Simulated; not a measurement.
Problem. These are the eigenvalues of the occupied orbitals of an atom or ion with whole-number occupations (Ry). Method: scalar-relativistic Kohn-Sham, BLYP, spin-unpolarised, spherical densities, finite nucleus; Fermi nuclear charge, rms radius of each element as measured or else 0.836 A^(1/3) + 0.57 fm; computed with a radial shooting solver on a logarithmic mesh with Libxc functionals.

orbital  eigenvalue
1s        -15582.52
2s        -3231.497
2p        -2360.676
3s        -874.2950
3p        -643.2165
3d        -513.4641
4s        -254.8603
4p        -180.2330
4d        -130.9656
4f        -86.63242
5s        -68.99070
5p        -43.90583
5d        -25.69769
6s        -14.02534
5f         -9.22721
6p         -6.92189
6d         -1.92421
7s         -1.56699
7p         -0.37313

Which element is it, and in what charge state? The configuration may be excited.

Solution. Z = 116, livermorium, charge 0: Lv in [Rn] 5f14 6d10 7s2 7p4. The list shows which subshells hold electrons but not how many an open one holds; the 1s level, -7791.3 hartree, gives Z - s = 124.8 by -(Z - s)^2/2, which with screening and relativity narrows Z to a few neighbours, and the depths of the outer levels then fix element, charge and occupations together.

Timing: the calculation behind this took 0.26 s (wall time) on one thread (processor not recorded).
